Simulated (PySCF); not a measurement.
C2H2Cl2, charge +1, doublet, geometry from GFN2-xTB (a state made from the parent by changing its charge; the spin is typed, not shown lowest).

PySCF was given this input:
```python
from pyscf import gto, scf, dft

mol = gto.M(
    atom='''
Cl    2.075346    0.354900    0.018240
C     0.583097   -0.366983   -0.001026
C    -0.583097    0.366983    0.001026
Cl   -2.075346   -0.354900   -0.018240
H     0.558084   -1.455093   -0.015529
H    -0.558084    1.455093    0.015529
''',
    basis='cc-pvdz',
    charge=1,
    spin=1,
    verbose=3,
)

mf = dft.UKS(mol)
mf.xc = 'wb97x'
mf = mf.density_fit(auxbasis='def2-universal-jkfit')
mf.kernel()
```

Q: What does this run give for the Mulliken (on the basis functions themselves) charges in atom order, HOMO energy, number of basis functions?

A: 
The Mulliken (on the basis functions themselves) charges in atom order comes out as Cl1 0.28, C2 0.05, C3 0.05, Cl4 0.28, H5 0.16, H6 0.16 and the HOMO energy is -16.49 eV. The number of basis functions is 74.

These values belong to the state on which the SCF converged, which isn't shown to be the lowest.
